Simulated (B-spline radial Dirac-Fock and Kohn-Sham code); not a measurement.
Level of theory: Dirac-Fock ΔSCF + Breit + QED; a B-spline atomic structure program. Correlation energy is missing from these numbers.

Question: Identify the element and charge state from the binding energies below (tabulated ground configuration; the least bound level is included).

```
level  binding energy (eV)
   1s               5219.3
   2s               1056.4
   2p               1004.2
```

Answer: Sc¹⁵⁺: Z = 21 with 6 electrons, [He] 2s2 2p2. The hydrogen-like estimate √(E/Ry) = 19.6 for the K level lies 1.4 below Z; the outermost level, at 1004.2 eV, fixes the charge.

Question: Identify the element and charge state from the binding energies below (tabulated ground configuration; the least bound level is included).

```tsv
level	binding energy (eV)
2p1/2	12726.4
3p1/2	3131.0
3d5/2	2295.8
4p1/2	878.0
4d3/2	617.7
4f	370.3
5s	370.2
```

Answer: Os¹⁵⁺: Z = 76 with 61 electrons, [Kr] 4d10 4f13 5s2.

Question: An atom or ion in its tabulated ground configuration has these computed binding energies (the last is its least bound level). Which is it?

```tsv
level	binding energy (eV)
3d5/2	4119.6
4s	1798.6
4p3/2	1320.3
4f5/2	595.1
5s	494.8
6p	112.9
5f	100.3
```

Answer: Cm⁷⁺: Z = 96 with 89 electrons, [Xe] 4f14 5d10 5f5 6s2 6p4.

Question: Identify the element and charge state from the binding energies below (tabulated ground configuration; the least bound level is included).

| level | binding energy (eV) |
| --- | --- |
| K | 86157.7 |
| L1 | 19541.8 |
| L3 | 17111.1 |
| M1 | 7821.8 |
| M2,3 | 7296.5 |

Answer: Au⁶⁴⁺: Z = 79 with 15 electrons, [Ne] 3s2 3p3. The hydrogen-like estimate √(E/Ry) = 79.6 for the K level lies 0.6 above Z (screening lowers it, relativity raises it); the outermost level, at 7296.5 eV, fixes the charge.
